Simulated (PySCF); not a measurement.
# Two probes of the same atoms: core binding energy and nuclear shielding

C6H9FO2.
SMILES with atom numbers: `[CH3:1][O:2][C@@H:3]1[CH:4]=[CH:5][O:6][CH2:7][C@@H:8]1[F:9]`

Structure used (PBE0-D3(BJ)/def2-SVP), in Å, numbered top down from 1:
```
atom  x, y, z in Å
C1     2.3328   -0.9012   -0.6892
O2     1.3781   -0.0589   -0.1034
C3     0.2808    0.2683   -0.9226
C4    -0.2362    1.6270   -0.5574
C5    -1.3360    1.7855    0.1927
O6    -2.0799    0.7921    0.7098
C7    -1.4935   -0.4909    0.6312
C8    -0.8681   -0.7190   -0.7305
F9    -0.4263   -2.0196   -0.7857
H10    3.1367   -1.0427    0.0468
H11    2.7723   -0.4456   -1.5983
H12    1.9200   -1.8875   -0.9573
H13    0.5950    0.2611   -1.9849
H14    0.3054    2.5115   -0.8954
H15   -1.7451    2.7665    0.4481
H16   -0.6962   -0.5898    1.3901
H17   -2.2841   -1.2251    0.8321
H18   -1.6212   -0.5700   -1.5245
```

Binding energies: PySCF, delta-SCF UKS SCAN, pcX-2 on the ionised atom, pcseg-1 elsewhere, spin-free X2C. Shieldings: GIAO PBE0/pcSseg-1, non-relativistic, same geometry.

```csv
atom,C 1s (eV)
C1,291.99
C3,292.32
C4,290.08
C5,292.09
C7,292.44
C8,293.03
```

Task: What are the absolute isotropic shieldings of these atoms?

Result: 
| atom | environment | C 1s (eV) | isotropic shielding (ppm) |
| --- | --- | --- | --- |
| C4 | alkene CH carbon | 290.08 | 82.1 |
| C1 | methoxy carbon | 291.99 | 123.7 |
| C5 | vinylic carbon bearing oxygen | 292.09 | 30.0 |
| C3 | sp3 carbon bound to oxygen | 292.32 | 113.4 |
| C7 | sp3 carbon bound to oxygen | 292.44 | 121.5 |
| C8 | sp3 C–F carbon | 293.03 | 92.7 |

Task: Among the listed atoms, is the one with the highest binding energy also the least shielded?

Result: No. The highest binding energy is at C8 (293.03 eV, shielding 92.7 ppm), the lowest shielding at C5 (30.0 ppm, 292.09 eV).

Over these 6 sites the two quantities correlate at r = 0.19. By binding energy: C4 < C1 < C5 < C3 < C7 < C8. By shielding: C5 < C4 < C8 < C3 < C7 < C1.

Isolated species at its PBE0-D3(BJ)/def2-SVP geometry (one conformer only).

Of two timed runs behind this (inputs of 18 atoms), the shorter took 1.7 min of wall time and the longer 9.8 min, on one thread of Intel Xeon at 2.5 GHz. Of these: PBE0/pcSseg-1 NMR shielding, 1.7 min. The hosts were shared, so the times are rough.
